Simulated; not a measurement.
Problem. Coulomb parameter of the 6d shell of the bohrium ion Bh+ in the model configuration [Rn] 5f14 6d5 7s1, as a second difference U = [E(n + 0.5) + E(n - 0.5) - 2 E(n)] / (0.5)^2 with all orbitals relaxed. "Bare": the charge of the atom changes with n. "Screened": the 7s shell takes up the change at fixed total charge, which measures U(6d,6d) + U(7s,7s) - 2 U(6d,7s). Method: scalar-relativistic Kohn-Sham, PBE, spin-unpolarised, spherical densities, point nucleus; computed with a radial shooting solver on a logarithmic mesh with Libxc functionals. Estimate both.

Solution. U(bare) = 8.976 eV, U(screened by 7s) = 0.340 eV, against the Slater integral F0(6d,6d) = 11.781 eV with frozen orbitals.

Cost: 5 timed runs behind this needed 0.2 to 0.21 s of wall time each (median 0.21 s), on one thread (processor not recorded).
